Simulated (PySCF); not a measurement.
H₅BrGeN₂ (SMILES [NH2][GeH]([NH2])[Br]), singlet, at a GFN2-xTB geometry; CASSCF(8,7)/STO-3G (PySCF).

Starting point, a job that works:

Here is a job for PySCF.
```python
from pyscf import gto, scf, mcscf
import numpy

mol = gto.Mole()
mol.atom = '''
    Ge    0.19847781   -0.50951909    0.61178710
    N    -1.22533696   -1.60062778    0.62682874
    N     1.51679339   -1.38681868   -0.25682257
    Br   -0.28580544    1.26392225   -0.72475670
    H     0.50542080    0.09531306    1.97704109
    H    -1.09910785   -2.57113439    0.39403210
    H    -1.96623154   -1.49022822    1.29898035
    H     2.27274186   -0.83834183   -0.64107453
    H     1.89888246   -2.21615148    0.17027501
'''
mol.basis = 'sto-3g'
mol.verbose = 4
mol.build()

mf = scf.RHF(mol)
mf.kernel()
mc = mcscf.CASSCF(mf, 7, 8)
mc.fix_spin_(ss=0.0)
mc.kernel()
occ = numpy.linalg.eigvalsh(mc.fcisolver.make_rdm1(mc.ci, mc.ncas, mc.nelecas))[::-1]
ss = mc.fcisolver.spin_square(mc.ci, mc.ncas, mc.nelecas)[0]
print('natural occupations', occ.round(4), ' <S^2>', round(ss, 4))
```

It converges to -4706.93745 Eh.

Edit:
```diff
 mf.kernel()
-mc = mcscf.CASSCF(mf, 7, 8)
+mc = mcscf.CASSCF(mf, 7, 9)
 mc.fix_spin_(ss=0.0)
```

Problem. What does the program do after this edit?

Solution. The active electrons leave an odd number for the core. The run stops with an error: `AssertionError`.

Edit:
```diff
 mf.kernel()
-mc = mcscf.CASSCF(mf, 7, 8)
+mc = mcscf.CASSCF(mf, 8, 7)
 mc.fix_spin_(ss=0.0)
```

Problem. What does the program do after this edit?

Solution. The numbers of orbitals and electrons are swapped; PySCF takes orbitals first. The run stops with an error: `AssertionError`.
